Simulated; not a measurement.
Reaction (redistribution): `F[SiH](F)[SiH](Cl)Cl` + `CO[SiH](N)O` → `O[SiH](F)[SiH](Cl)Cl` + `CO[SiH](N)F`

Gas-phase electronic energies from the program, PBE0-D4/def2-TZVP geometries. CBS: MP2 limit from def2 TZ/QZ plus the TZ coupled-cluster correction, frozen cores. Functionals use def2-TZVPP. HSE06 is defined as in plane-wave codes. Each species was taken in one conformer, which may not be the lowest.

```json
{"level": "B97M-V", "ΔE (eV)": "-0.14"}
{"level": "PBE0", "ΔE (eV)": "-0.15"}
{"level": "HSE06", "ΔE (eV)": "-0.15"}
{"level": "RPA@PBE/def2-TZVPP", "ΔE (eV)": "-0.12"}
```

Problem. What does CCSD(T)/CBS give? (Estimate.)

Solution. Computed: -0.14 eV. The listed levels differ from it by 0.00, -0.01, -0.01, 0.02 eV.

Largest T1 diagnostic among the species: 0.011.

At CCSD(T), def2-SVP lies −0.05 eV from the extrapolated value and def2-TZVPP +0.01 eV. Leaving LDA and LC-ωPBE aside and taking each functional with its dispersion term where it has one, the values, not all of them listed here, spread over 0.02 eV, from CAM-B3LYP-D4 to B97M-V.

CCSD(T)/CBS has its own doubt, a few kJ/mol and more with outer-core shells, so smaller differences from it don't rank the levels.

Wall-clock times of runs on species here (8 to 12 atoms): PBE0-D4/def2-TZVPP single point (4 runs), 1.5 to 4.7 s each; CCSD(T)/def2-TZVPP single point (4 runs), 45 s to 4.3 min each. They ran on 4 threads of Arm Neoverse V1 or Intel Xeon Platinum 8488C (where recorded). Some hosts were shared with other jobs. The program was a development build.
